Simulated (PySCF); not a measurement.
# Stationary points of AtSe₃⁻

These are results of PBE/[At def2-SVPD with ECP60, Se def2-SVPD], scalar-relativistic core potentials, density fitting, no spin–orbit coupling, PySCF, not measurements.

Relaxations began from a few typed shapes. The search is not exhaustive: other isomers or separated fragments can lie lower, and high-lying points may rest on an excited occupation.

Q: Which is the lowest minimum found?
A. singlet D3h: At–Se 2.706 Å (×3); Se–At–Se 120.0° (×3)
B. singlet C3v: At–Se 2.644 Å (×3); Se–At–Se 113.4° (×3)

A: B. The others lie at 14.4 (singlet D3h, a saddle point) kJ/mol above it.

Counting electrons, astatine keeps 2 of its valence electrons outside its bonds, so the VSEPR class is AX3E1 and the expected shape is trigonal pyramidal (C3v), as computed.

For the lowest minimum: with an element this heavy the missing spin–orbit coupling can shift these numbers.

Of two timed runs behind this (inputs of 4 atoms), the shorter took 76 s of wall time and the longer 82 s, on 2 to 4 threads of Intel Xeon 6975P-C (Granite Rapids), where recorded. Some hosts were shared with other jobs.
